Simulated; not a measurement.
A set of 12 reactions (ligand exchange), with CCSD(T)/CBS values in kJ/mol:

```csv
reaction,ΔE
`[SiH3]C1=CC1` + HBr → `[SiH3]Br` + `C1=CC1`,-66.3
`[F][Hf]([F])([I])[I]` + HCl → `[F][Hf]([F])([Cl])[I]` + HI,-9.3
`FCNC[SiH3]` + `NC[SeH]` → `NC[Se][SiH3]` + `CNCF`,-84.9
`[OH][Al]([F])[O][SiH3]` + HBr → `[OH][Al]([Br])[O][SiH3]` + H–F,17.6
`C[SiH](O)[GaH2]` + `C=C[SiH](O)O` → `C=C[Si@@H](O)O[Si@@H](C)O` + `[GaH3]`,-133.1
`CBN[SiH3]` + H–F → `FBN[SiH3]` + CH₄,-139.1
`C[SiH2]OCO` + `O[SiH3]` → `C[SiH2]O[SiH3]` + `OCO`,-22.7
`[SiH3][O][InH][Br]` + `O[SiH3]` → `[SiH3][O][InH][O][SiH3]` + HBr,84.3
`F[CH2][GaH][SnH3]` + NH₃ → `[NH2][GaH][CH2]F` + `[SnH4]`,8.7
`N=C(F)S[SiH2]N` + `SS` → `N[SiH2]SS` + `N=C(F)S`,-4.6
`[NH2][SnH]([OH])[F]` + HCl → `[NH2][SnH]([OH])[Cl]` + H–F,-34.4
`N/C(O)=[N]\[AlH2]` + `C/N=C/[SeH]` → `C/N=C\[Se][AlH2]` + `N=C(N)O`,-15.0
```

Calculated with an electronic-structure code (gas phase, PBE0-D4/def2-TZVP geometries, no zero-point term in ΔE). CCSD(T)/CBS is the MP2 limit (def2-TZVPP, def2-QZVPP) plus CCSD(T) − MP2 in def2-TZVPP, frozen cores. This one scheme is used for every species. Double bonds are as drawn, so ΔE can hold a change between cis and trans. Functionals use def2-TZVPP. B3LYP here is the variant with VWN-RPA as its local correlation; programs differ in this. Elements past krypton have def2 core potentials. For Br, Ga, Hf, I, In, Se, Sn outer-core shells are correlated without core-valence functions, which leaves a few kJ/mol of doubt a bond. Scalar relativity is left out up to krypton. Each species was taken in one conformer, which may not be the lowest.

(1) Give the mean, mean absolute and largest difference (level minus CCSD(T)/CBS, kJ/mol) for: PBE-D4, r2SCAN-D4, PBE0-D4, B3LYP-D4, ωB97X-V, ωB97M-V, B2PLYP, r2SCAN, B3LYP, HF/def2-TZVPP, MP2/def2-TZVPP, SCS-MP2/def2-TZVPP, CCSD/def2-TZVPP, MP2/CBS(def2). (Best estimate.)

The largest T1 diagnostic in the set is 0.015, for `[SiH3][O][InH][O][SiH3]` (customary mark 0.02).

CCSD(T)/CBS is a level of theory with its own doubt, and the functionals carry their triple-zeta basis error, so these figures describe this set and don't rank the functionals.

Answers

(1) The calculation gave: 
```
             level  mean  mean absolute  largest
            PBE-D4   3.0            4.0     19.8
         r2SCAN-D4   0.1            3.9    -10.7
           PBE0-D4   1.4            3.3     10.4
          B3LYP-D4   1.0            4.3     11.3
           ωB97X-V   0.5            4.8     10.1
           ωB97M-V   0.3            4.2      8.9
            B2PLYP   1.2            5.2    -13.3
            r2SCAN   0.4            4.1    -12.1
             B3LYP   2.9            7.8     17.5
     HF/def2-TZVPP  -2.2           11.4    -28.5
    MP2/def2-TZVPP  -0.3            3.2      6.7
SCS-MP2/def2-TZVPP  -0.2            4.2      9.7
   CCSD/def2-TZVPP   0.4            3.9      8.3
     MP2/CBS(def2)  -0.7            3.2      7.6
```

Wall-clock times of runs on species here (2 to 18 atoms): PBE-D4/def2-TZVPP single point (42 runs), 0.2 to 11 s each on 2 to 4 threads, plus one NVIDIA H100 GPU for one of the runs; CCSD(T)/def2-QZVPP single point (12 runs), 0.75 to 89 s each on 2 to 4 threads, plus one NVIDIA H100 GPU for 3 of the runs; wB97M-V/def2-TZVPP single point (42 runs), 0.55 to 46 s each on 2 to 4 threads, plus one NVIDIA H100 GPU for one of the runs; PBE0-D4/def2-TZVP vibrational analysis (35 runs), 1.2 s to 8 min each on 2 to 4 threads, plus one NVIDIA H100 GPU for one of the runs. They ran on various AMD EPYC, Arm Neoverse and Intel Xeon processors (where recorded). Some hosts and some GPUs were shared with other jobs. The program was a development build.
